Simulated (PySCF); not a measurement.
Unrelated species, one level of theory. Method: PySCF 2.14.0, density-fitted response routines, TDDFT PBE0/def2-SVPD, vertical, gas phase, core orbitals frozen in the response. Geometries: PBE0-D3(BJ)/def2-SVP; one conformer of each isolated species. Triplets are in the Tamm–Dancoff approximation.

Question: Rank by computed lowest singlet excitation energy, highest first.
A. `[BH3-][N+]#CCC(=O)N(C)C`
B. `CC(=O)C1=CC=C(F)C=C1`
C. `CC(=O)N[C@@H]1CN[SiH2]C1`
D. `C#CC(C)=C=S`
E. `C=C1CC[C@@H](OC=O)C1`

Answer: E (5.95 eV), C (5.70 eV), A (5.47 eV), B (3.87 eV), D (2.14 eV).

| SMILES | S1 (eV) | HOMO (eV) | α (au) | f (S1) | gap (eV) | S1 mainly |
| --- | --- | --- | --- | --- | --- | --- |
| C=C1CC[C@@H](OC=O)C1 | 5.95 | -7.21 | 89.1 | 0.001 | 7.12 | H-1→L+1 (94%) |
| CC(=O)N[C@@H]1CN[SiH2]C1 | 5.70 | -6.90 | 102.9 | 0.002 | 7.13 | H-1→L+2 (74%) |
| [BH3-][N+]#CCC(=O)N(C)C | 5.47 | -7.70 | 102.4 | 0.013 | 6.74 | H-1→L (48%) |
| CC(=O)c1ccc(F)cc1 | 3.87 | -7.53 | 96.6 | 0.000 | 5.75 | H→L (95%) |
| C#CC(C)=C=S | 2.14 | -6.25 | 87.7 | 0.000 | 3.78 | H→L (99%) |

H and L stand for HOMO and LUMO.

- `C=C1CC[C@@H](OC=O)C1`: S1 has the pattern of n→π* at C=O.
- `CC(=O)N[C@@H]1CN[SiH2]C1`: Löwdin shares by element: HOMO nitrogen 56%, carbon 10% or more, silicon 7% (atoms not listed hold the other 28%); LUMO silicon 26%, hydrogen 10% or more, carbon 8% or more, nitrogen 7% or more (atoms not listed hold the other 49%).
- `[BH3-][N+]#CCC(=O)N(C)C`: Löwdin shares by element: HOMO hydrogen 33% or more, boron 32%, nitrogen 10% or more (atoms not listed hold the other 26%); LUMO carbon 46% or more, nitrogen 23% or more (atoms not listed hold the other 31%).
- `CC(=O)c1ccc(F)cc1`: Löwdin shares by element: HOMO oxygen 63%, carbon 29% or more; LUMO carbon 43% or more, oxygen 19% (atoms not listed hold the other 38%).
- `C#CC(C)=C=S`: Löwdin shares by element: HOMO carbon 51% or more, sulfur 32% (atoms not listed hold the other 17%); LUMO carbon 52% or more, sulfur 41%.

Timing: 5 timed runs behind this (TDDFT PBE0/def2-SVPD; inputs of 10 to 21 atoms) needed 54 s to 18 min of wall time each (median 4.5 min), on one thread of AMD EPYC or Intel Xeon Platinum 8581C (where recorded). Some hosts were shared, so the times are rough.
